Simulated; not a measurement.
Methyldiphenylsulfonium chloride, `C[S+](c1ccccc1)c1ccccc1.[Cl-]`: single points at one geometry.

```yaml
crystal:
  periodic: [false, false, false]
  atoms:
    - {symbol: C, position_ang: [-0.716568, -2.472918, -0.429911]}
    - {symbol: S, position_ang: [0.151404, -1.090952, -1.237312]}
    - {symbol: C, position_ang: [-1.175313, 0.160605, -0.800340]}
    - {symbol: C, position_ang: [-1.497202, 0.536387, 0.509006]}
    - {symbol: C, position_ang: [-2.530865, 1.450416, 0.723448]}
    - {symbol: C, position_ang: [-3.234260, 1.986253, -0.362823]}
    - {symbol: C, position_ang: [-2.902845, 1.610809, -1.666390]}
    - {symbol: C, position_ang: [-1.866869, 0.694897, -1.888911]}
    - {symbol: C, position_ang: [1.371635, -0.485924, -0.052756]}
    - {symbol: C, position_ang: [1.701784, 0.869524, -0.126461]}
    - {symbol: C, position_ang: [2.663003, 1.380177, 0.751564]}
    - {symbol: C, position_ang: [3.264526, 0.544769, 1.695770]}
    - {symbol: C, position_ang: [2.921739, -0.810878, 1.751244]}
    - {symbol: C, position_ang: [1.983712, -1.342900, 0.863822]}
    - {symbol: H, position_ang: [-0.799328, -2.272394, 0.646750]}
    - {symbol: H, position_ang: [-0.115235, -3.360402, -0.666427]}
    - {symbol: H, position_ang: [-1.713874, -2.503194, -0.890680]}
    - {symbol: H, position_ang: [-0.935510, 0.131679, 1.356902]}
    - {symbol: H, position_ang: [-2.787608, 1.749563, 1.744010]}
    - {symbol: H, position_ang: [-4.040779, 2.704161, -0.188833]}
    - {symbol: H, position_ang: [-3.447232, 2.033047, -2.515982]}
    - {symbol: H, position_ang: [-1.596382, 0.397407, -2.907643]}
    - {symbol: H, position_ang: [1.214094, 1.524922, -0.853363]}
    - {symbol: H, position_ang: [2.936785, 2.437224, 0.692991]}
    - {symbol: H, position_ang: [4.012074, 0.947678, 2.384795]}
    - {symbol: H, position_ang: [3.405923, -1.471619, 2.475782]}
    - {symbol: H, position_ang: [1.777601, -2.414229, 0.832363]}
    - {symbol: Cl, position_ang: [1.955583, -2.934099, -1.840605]}
basis:
  gaussian: {orbitals: def2-SVP, initial_orbitals: start.molden}
hamiltonian: {xc: pbe0, dispersion: d4}
scf: {omitted_lower_state_checks: [starts]}
output: {orbitals: {seedname: orbitals}}
```

The file start.molden holds the orbitals of an earlier run on this structure, at another level or in another basis.

```sh
$ dft run in.yaml --threads 4 --pin off --events-out ev --progress --plain --max-ram 6963MiB
```

Output, abridged:

```
Functional definition: PBE0
3229 factors; their error is unknown
mean field evaluation 1: about -37007.9787 eV, gradient 9.7e0 eV
mean field evaluation 2: about -37008.2531 eV, gradient 2.2e-1 eV
mean field evaluation 4: about -37008.2983 eV, gradient 8.7e-4 eV
mean field -37008.29832269 eV, -1360.0298782334 hartree, gradient 1.5e-5 eV, S^2 0.000000; 0 other end points of the search recorded, 0 dependent functions left out
reference -37008.29836470 eV, -1360.0298797772 hartree; 62, 62 occupied and 221, 221 virtual orbitals, 3229 factors
Total energy: -37009.27150917 eV, -1360.0656421768 hartree
Checks for a lower state left out: starts
```

Run time 12 s (4 threads of Arm Neoverse V2 on a shared host), peak host memory 2 GiB.

First input, but with `hamiltonian: {xc: pbe}`, `correlation: {method: rpa}` and without the key `output` (abridged; 16 s):

```
Functional definition: PBE
mean field -37004.88059459 eV, -1359.9042790422 hartree, gradient 4.0e-6 eV, S^2 0.000000
23 core orbitals not correlated: weight in the atoms' cores, before any rotation towards them, 1.000 or more for the frozen orbitals, at most 0.000 for the correlated occupied ones
Total energy: -36985.72738455 eV, -1359.2004115557 hartree
Checks for a lower state left out: starts
```

First input, but with `gaussian: {orbitals: STO-3G}`, `hamiltonian: {xc: hf}` (abridged; 1.1 s):

```
Functional definition: HF
mean field -36502.48065259 eV, -1341.4414217125 hartree, gradient 1.3e-5 eV, S^2 0.000000
Total energy: -36502.48065259 eV, -1341.4414217125 hartree
Checks for a lower state left out: starts
```

First input, but with `gaussian: {orbitals: def2-TZVP, initial_orbitals: start.molden}`, `hamiltonian: {xc: pbe, dispersion: d4}`, `output: {forces: true, orbitals: {seedname: orbitals}}` (abridged; 16 s):

```
Functional definition: PBE
mean field -37027.75033981 eV, -1360.7447266773 hartree, gradient 1.3e-5 eV, S^2 0.000000
Total energy: -37028.87542525 eV, -1360.7860728049 hartree
Atom 0 force     0.041755     0.041638     0.005502 eV/Å
Atom 1 force    -0.008777     0.027726     0.125096 eV/Å
Atom 2 force     0.083418    -0.067043    -0.017034 eV/Å
Atom 3 force    -0.014925    -0.004827    -0.031272 eV/Å
Atom 4 force     0.019094    -0.014894     0.002509 eV/Å
Atom 5 force     0.000519     0.005426    -0.006729 eV/Å
Atom 6 force    -0.002038    -0.000723    -0.011533 eV/Å
Atom 7 force    -0.011265     0.007088     0.026660 eV/Å
Atom 8 force    -0.027445    -0.017047     0.026683 eV/Å
Atom 9 force     0.009779    -0.013654     0.024760 eV/Å
Atom 10 force    -0.005265    -0.003564    -0.022097 eV/Å
Atom 11 force    -0.007284    -0.009217     0.000419 eV/Å
Atom 12 force     0.011267    -0.014398    -0.003485 eV/Å
Atom 13 force    -0.024873     0.071834    -0.010920 eV/Å
Atom 14 force    -0.004026    -0.034529    -0.071877 eV/Å
Atom 15 force    -0.086507     0.046853     0.059864 eV/Å
Atom 16 force     0.055872    -0.004805     0.030301 eV/Å
Atom 17 force    -0.049082     0.041245    -0.081997 eV/Å
Atom 18 force     0.020657    -0.023922    -0.080813 eV/Å
Atom 19 force     0.063443    -0.056914    -0.015516 eV/Å
Atom 20 force     0.045612    -0.033580     0.066893 eV/Å
Atom 21 force    -0.017666     0.023106     0.085966 eV/Å
Atom 22 force     0.041540    -0.062522     0.069732 eV/Å
Atom 23 force    -0.020348    -0.086674     0.006191 eV/Å
Atom 24 force    -0.058304    -0.029868    -0.055003 eV/Å
Atom 25 force    -0.037598     0.056493    -0.060747 eV/Å
Atom 26 force     0.009912     0.101715     0.029713 eV/Å
Atom 27 force    -0.027464     0.055057    -0.091264 eV/Å
Dipole moment:    -1.043529     1.095247     0.835792 e Å
Checks for a lower state left out: starts
```

As the first input, with `gaussian: {orbitals: def2-TZVP, initial_orbitals: start.molden}`, `output: {forces: true, orbitals: {seedname: orbitals}}` (abridged; 43 s):

```
Functional definition: PBE0
the host lacks memory for fits, so the integrals are decomposed
mean field -37030.89532931 eV, -1360.8603029097 hartree, gradient 5.2e-5 eV, S^2 0.000000
Total energy: -37031.86852107 eV, -1360.8960670473 hartree
Atom 0 force     0.137712     0.079549    -0.053859 eV/Å
Atom 1 force    -0.351505     0.291812     0.684138 eV/Å
Atom 2 force     0.081287    -0.064062    -0.119142 eV/Å
Atom 3 force    -0.110846     0.067870    -0.172769 eV/Å
Atom 4 force     0.086290    -0.088797    -0.194713 eV/Å
Atom 5 force     0.163204    -0.137010    -0.061866 eV/Å
Atom 6 force     0.093882    -0.070796     0.163588 eV/Å
Atom 7 force    -0.045395     0.046298     0.226310 eV/Å
Atom 8 force     0.100471     0.032172     0.104718 eV/Å
Atom 9 force     0.108557    -0.162224     0.179575 eV/Å
Atom 10 force    -0.084873    -0.203849    -0.026365 eV/Å
Atom 11 force    -0.162232    -0.107084    -0.140395 eV/Å
Atom 12 force    -0.079667     0.110173    -0.147647 eV/Å
Atom 13 force     0.029602     0.280808    -0.056978 eV/Å
Atom 14 force     0.028785    -0.063537    -0.322094 eV/Å
Atom 15 force    -0.229216     0.255216     0.118035 eV/Å
Atom 16 force     0.291708     0.014631     0.120836 eV/Å
Atom 17 force    -0.182316     0.140917    -0.291255 eV/Å
Atom 18 force     0.086526    -0.099027    -0.332422 eV/Å
Atom 19 force     0.259099    -0.231459    -0.058460 eV/Å
Atom 20 force     0.178894    -0.137345     0.275484 eV/Å
Atom 21 force    -0.085131     0.098163     0.336308 eV/Å
Atom 22 force     0.160628    -0.221312     0.240048 eV/Å
Atom 23 force    -0.087974    -0.344205     0.023359 eV/Å
Atom 24 force    -0.239698    -0.128376    -0.222605 eV/Å
Atom 25 force    -0.152372     0.218934    -0.239777 eV/Å
Atom 26 force     0.058252     0.364527     0.039465 eV/Å
Atom 27 force    -0.053673     0.058014    -0.071516 eV/Å
Dipole moment:    -1.115005     1.174069     0.895499 e Å
Checks for a lower state left out: starts
```

Geometry: r2SCAN-D4/def2-SVP.

Correlated methods freeze 23 core orbitals. The restricted singlet is unstable towards broken spin symmetry in Hartree–Fock (as tested in another run); at HF/STO-3G this wasn't settled.
